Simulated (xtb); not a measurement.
xtb input (GFN1-xTB):

```bash
xtb mol.xyz --gfn 1 --sp --chrg 0 --uhf 0
```
mol.xyz:
```
2

Cl    -0.00000000    -0.00000000    -1.45740920
Br     0.00000000     0.00000000     0.70788447
```

Output:

```
           -------------------------------------------------
          |                Calculation Setup                |
           -------------------------------------------------

           -------------------------------------------------
          |                 G F N 1 - x T B                 |
           -------------------------------------------------

        Reference                      10.1021/acs.jctc.7b00118
      * Hamiltonian:
        H0-scaling (s, p, d)           1.850000    2.250000    2.000000
        zeta-weighting                 0.000000
      * Dispersion:
        s8                             2.400000
        a1                             0.630000
        a2                             5.000000
        s9                             0.000000
      * Repulsion:
        kExp                           1.500000
        rExp                           1.000000
      * Coulomb:
        alpha                          2.000000
        third order                    atomic
        anisotropic                    false
      * Halogen bond correction:
        rad-scale                      1.300000
        damping                        0.440000

          ...................................................
          :                      SETUP                      :
          :.................................................:
          :  # basis functions                  20          :
          :  # atomic orbitals                  18          :
          :  # shells                            6          :
          :  # electrons                        14          :
          :  # halogen bonds                     0          :
          :  max. iterations                   250          :
          :  Hamiltonian                  GFN1-xTB          :
          :  restarted?                      false          :
          :  GBSA solvation                  false          :
          :  PC potential                    false          :
          :  electronic temp.          300.0000000     K    :
          :  accuracy                    1.0000000          :
          :  -> integral cutoff          0.2500000E+02      :
          :  -> integral neglect         0.1000000E-07      :
          :  -> SCF convergence          0.1000000E-05 Eh   :
          :  -> wf. convergence          0.2000000E-04 e    :
          :  Broyden damping             0.4000000          :
          :  net charge                          0          :
          :  unpaired electrons                  0          :
          ...................................................

 iter      E             dE          RMSdq      gap      omega  full diag
   1     -8.1122264 -0.811223E+01  0.169E+00    2.95       0.0  T
   2     -8.1186943 -0.646791E-02  0.133E+00    2.98       1.0  T
   3     -8.1208535 -0.215915E-02  0.523E-01    3.00       1.0  T
   4     -8.1208911 -0.376723E-04  0.174E-02    3.00       4.1  T
   5     -8.1208912 -0.369866E-07  0.205E-03    3.00      34.5  T
   6     -8.1208912 -0.227345E-08  0.276E-05    3.00    2558.1  T
   7     -8.1208912 -0.310862E-12  0.488E-07    3.00  100000.0  T

   *** convergence criteria satisfied after 7 iterations ***

         #    Occupation            Energy/Eh            Energy/eV
      -------------------------------------------------------------
         1        2.0000           -0.9111866             -24.7947
         2        2.0000           -0.7308038             -19.8862
         3        2.0000           -0.5352628             -14.5652
         4        2.0000           -0.4991824             -13.5834
         5        2.0000           -0.4991824             -13.5834
         6        2.0000           -0.4367515             -11.8846
         7        2.0000           -0.4367515             -11.8846 (HOMO)
         8                         -0.3264764              -8.8839 (LUMO)
         9                         -0.1171841              -3.1887
        10                         -0.1171841              -3.1887
        11                         -0.0977287              -2.6593
        12                         -0.0977287              -2.6593
       ...                                ...                  ...
        18                          0.2184874               5.9453
      -------------------------------------------------------------
                  HL-Gap            0.1102751 Eh            3.0007 eV
             Fermi-level           -0.3816139 Eh          -10.3842 eV

 SCC (total)                   0 d,  0 h,  0 min,  0.004 sec
 SCC setup                      ...        0 min,  0.000 sec (  3.965%)
 Dispersion                     ...        0 min,  0.000 sec (  1.580%)
 classical contributions        ...        0 min,  0.000 sec (  1.002%)
 integral evaluation            ...        0 min,  0.001 sec ( 26.514%)
 iterations                     ...        0 min,  0.001 sec ( 39.037%)
 molecular gradient             ...        0 min,  0.001 sec ( 21.205%)
 printout                       ...        0 min,  0.000 sec (  6.356%)

         :::::::::::::::::::::::::::::::::::::::::::::::::::::
         ::                     SUMMARY                     ::
         :::::::::::::::::::::::::::::::::::::::::::::::::::::
         :: total energy              -8.117413793018 Eh    ::
         :: gradient norm              0.013427082144 Eh/a0 ::
         :: HOMO-LUMO gap              3.000738879966 eV    ::
         ::.................................................::
         :: SCC energy                -8.120891183278 Eh    ::
         :: -> electrostatic           0.000064331815 Eh    ::
         :: repulsion energy           0.003869200466 Eh    ::
         :: dispersion energy         -0.000391810206 Eh    ::
         :: halogen bond corr.         0.000000000000 Eh    ::
         :: add. restraining           0.000000000000 Eh    ::
         :: total charge              -0.000000000000 e     ::
         :::::::::::::::::::::::::::::::::::::::::::::::::::::

           -------------------------------------------------
          |                Property Printout                |
           -------------------------------------------------

    * Orbital Energies and Occupations

         #    Occupation            Energy/Eh            Energy/eV
      -------------------------------------------------------------
         1        2.0000           -0.9111866             -24.7947
         2        2.0000           -0.7308038             -19.8862
         3        2.0000           -0.5352628             -14.5652
         4        2.0000           -0.4991824             -13.5834
         5        2.0000           -0.4991824             -13.5834
         6        2.0000           -0.4367515             -11.8846
         7        2.0000           -0.4367515             -11.8846 (HOMO)
         8                         -0.3264764              -8.8839 (LUMO)
         9                         -0.1171841              -3.1887
        10                         -0.1171841              -3.1887
        11                         -0.0977287              -2.6593
        12                         -0.0977287              -2.6593
        13                         -0.0452110              -1.2303
        14                         -0.0452110              -1.2303
        15                         -0.0439435              -1.1958
        16                          0.0010286               0.0280
        17                          0.0010286               0.0280
        18                          0.2184874               5.9453
      -------------------------------------------------------------
                  HL-Gap            0.1102751 Eh            3.0007 eV
             Fermi-level           -0.3816139 Eh          -10.3842 eV
Note: The following floating-point exceptions are signalling: IEEE_DENORMAL
normal termination of xtb

  Mulliken/CM5 charges         n(s)   n(p)   n(d)
     1Cl    0.01316 -0.00009   1.971  5.000  0.016
     2Br   -0.01316  0.00009   1.972  4.932  0.109

Wiberg/Mayer (AO) data.
largest (>0.10) Wiberg bond orders for each atom

 ---------------------------------------------------------------------------
     #   Z sym  total        # sym  WBO       # sym  WBO       # sym  WBO
 ---------------------------------------------------------------------------
     1  17 Cl   1.235 --     2 Br   1.235
     2  35 Br   1.235 --     1 Cl   1.235
 ---------------------------------------------------------------------------

Topologies differ in total number of bonds
Writing topology from bond orders to xtbtopo.mol

 dipole moment from electron density (au)
     X       Y       Z
   0.0000  -0.0000  -0.1047  total (Debye):    0.266

           -------------------------------------------------
          | TOTAL ENERGY               -8.117413793018 Eh   |
          | GRADIENT NORM               0.013427082144 Eh/α |
          | HOMO-LUMO GAP               3.000738879966 eV   |
           -------------------------------------------------

------------------------------------------------------------------------
------------------------------------------------------------------------
 total:
 SCF:
```
